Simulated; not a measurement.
Reactions of `O=CC=[CH][AlH2]`.

Calculated with an electronic-structure code (gas phase, PBE0-D4/def2-TZVP geometries, no zero-point term in ΔE). CCSD(T)/CBS adds triple-zeta CCSD(T) − MP2 to the extrapolated MP2 energy (def2 sets, frozen cores). This one scheme is used for every species. Double bonds are as drawn, so ΔE can hold a change between cis and trans. One conformer a species, not always the lowest. Close contacts that the SMILES don't draw, and that count in the energies: Al···O 2.41 Å in `C=[C]1O[CH2][AlH]1`.

| reaction | CCSD/CBS(def2) (kJ/mol) |
| --- | --- |
| `O=C/C=[CH]/[AlH2]` → `C#C[O][AlH][CH3]` | -74 |
| `O=C/C=[CH]/[AlH2]` → `C=[C]1O[CH2][AlH]1` | 64 |
| `O=C/C=[CH]/[AlH2]` + H₂O → `O=C/C=C\O` + `[AlH3]` | 36 |
| `O=C/C=[CH]/[AlH2]` + `[CH3][Al]([CH3])[OH]` → `[CH3][Al-]1([CH3])[O]C=CC=[O+]1` + `[AlH3]` | -84 |
| `O=C/C=[CH]/[AlH2]` + HCl → `[AlH2]/[CH]=C/Cl` + `C=O` | 47 |

Give the CCSD(T)/CBS values in the same order. (Best estimate.)

The program gave: -71, 61, 31, -86, 47 kJ/mol.

Largest T1 diagnostic: 0.018, for `O=C/C=C\O`.

Wall-clock times of runs on species here: PBE0-D4/def2-TZVP vibrational analysis (10 runs), 0.8 s to 4.7 min each. They ran on 2 threads of various AMD EPYC and Arm Neoverse processors (where recorded). Some shared hosts; development build.
